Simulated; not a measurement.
The mean radii <r> (bohr) of the occupied orbitals of an atom or ion are listed with their occupations. Calculated with a radial shooting solver on a logarithmic mesh with Libxc functionals: Dirac Kohn-Sham, PBE, spin-unpolarised, spherical densities, point nucleus.

| orbital | occ. | <r> |
|---|---|---|
| 1s1/2 | 2 | 0.01138 |
| 2s1/2 | 2 | 0.04667 |
| 2p1/2 | 2 | 0.03712 |
| 2p3/2 | 4 | 0.04882 |
| 3s1/2 | 2 | 0.1188 |
| 3p1/2 | 2 | 0.1104 |
| 3p3/2 | 4 | 0.1290 |
| 3d3/2 | 2 | 0.1097 |
| 3d5/2 | 3 | 0.1150 |

Name the element and its charge. Open shells, if any, are shared by 2j + 1.

Answer. Z = 103, lawrencium, charge +80: Lr80+ in [Ar] 3d5. The 1s radius gives Z: for a bare nucleus <r> = (2 gamma + 1)/(2Z) with gamma = sqrt(1 - (Z/c)^2), 0.01126 bohr for Z = 103, and screening makes it slightly larger (0.01138 here). The occupations add up to 23, and the charge is Z minus that.

The run behind this needed 0.07 s of wall time on one thread (processor not recorded).
